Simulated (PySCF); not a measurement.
Ga2(mu-H)2(H)4 (Ga2H6), SMILES [GaH3].[GaH3] (of the two monomers; the molecule is their bridged dimer), neutral, multiplicity 1. Atoms are numbered in the order given.

```xyz
8

Ga     0.0000     0.0000     1.3074
Ga     0.0000     0.0000    -1.3074
H      1.1770     0.0000     0.0000
H      0.0000     1.4119     1.9582
H      0.0000    -1.4119     1.9582
H     -1.1770     0.0000     0.0000
H      0.0000     1.4119    -1.9582
H      0.0000    -1.4119    -1.9582
```

Coordinates come from a B3LYP-D3(BJ)/def2-TZVP optimisation. The isomer is the one that the SMILES or the coordinates give; other isomers of the formula were not compared.

Computed with ωB97X/def2-TZVPD (PySCF).

Gas-phase values at a fixed geometry.

Q: Estimate the frontier levels, gap, dipole moment and polarisability. (Estimate from the structure and the level; the computed values follow.)

A: 
| Item | Value |
|---|---|
| highest occupied level | -11.11 eV |
| lowest empty level | 0.63 eV |
| orbital gap | 11.74 eV |
| dipole moment | 0.00 D |
| quadrupole, principal values (traceless, Buckingham form, about the centre of nuclear charge) | -4.16, -0.05, 4.21 D·Å |
| mean static polarisability | 65.9 bohr³ (9.77 Å³) |
| polarisability, principal values | 53.1, 64.5, 80.1 bohr³ |
